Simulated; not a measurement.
Reactions of `[CH3][GaH][C](=N)F`.

Computed with an electronic-structure code on PBE0-D4/def2-TZVP structures; ΔE is electronic, products minus reactants. CCSD(T)/CBS adds triple-zeta CCSD(T) − MP2 to the extrapolated MP2 energy (def2 sets, frozen cores). This one scheme is used for every species. DFT in def2-TZVPP. For Ga, Se outer-core shells are correlated without core-valence functions, which leaves a few kJ/mol of doubt a bond. Scalar relativity is left out up to krypton. Each species was taken in one conformer, which may not be the lowest. Close contacts that the SMILES don't draw, and that count in the energies: O···Ga 2.20 Å in `[CH3][GaH][O]CO`.

```
                                                                 reaction  PBE-D4 (eV)  B2PLYP (eV)  PBE0-D4 (eV)  MP2/CBS(def2) (eV)  CCSD(T)/CBS(def2) (eV)
                  `[CH3][GaH][C](=N)F` + NH₃ → `[CH3][GaH][NH2]` + `N=CF`        -0.47        -0.55         -0.50               -0.58                   -0.55
                `[CH3][GaH][C](=N)F` + `OCO` → `[CH3][GaH][O]CO` + `N=CF`        -0.70        -0.79         -0.75               -0.83                   -0.81
`[CH3][GaH][C](=N)F` + `C[O][AlH2]` → `C[O][GaH][CH3]` + `N=[C](F)[AlH2]`         0.68         0.74          0.72                0.73                    0.71
                       `[CH3][GaH][C](=N)F` + H₂ → `N=CF` + `[CH3][GaH2]`        -0.10        -0.18         -0.19               -0.08                   -0.12
             `[CH3][GaH][C](=N)F` + `C[SeH]` → `[CH3][GaH][Se]C` + `N=CF`        -1.16        -1.16         -1.21               -1.26                   -1.20
                   `[CH3][GaH][C](=N)F` + HCl → `[CH3][GaH][Cl]` + `N=CF`        -1.34        -1.43         -1.42               -1.42                   -1.38
                   `[CH3][GaH][C](=N)F` + H₂O → `N=C(O)F` + `[CH3][GaH2]`         0.12         0.14          0.05                0.31                    0.28
```

Largest T1 diagnostic: 0.014, for `N=[C](F)[AlH2]`.

Wall-clock times of runs on species here (2 to 12 atoms): PBE0-D4/def2-TZVPP single point (17 runs), 0.05 to 4.6 s each on 2 to 4 threads; PBE-D4/def2-TZVPP single point (17 runs), 0.1 to 4.1 s each on 2 to 4 threads; CCSD(T)/def2-TZVPP single point (17 runs), 0.1 s to 6.3 min each on 2 to 4 threads, plus one NVIDIA H100 GPU for one of the runs; PBE0-D4/def2-TZVP vibrational analysis (16 runs), 0.15 s to 3.6 min each on 2 to 4 threads, plus one NVIDIA H100 GPU for one of the runs. They ran on various AMD EPYC and Arm Neoverse processors (where recorded). Some hosts and some GPUs were shared, and the program was a development build.
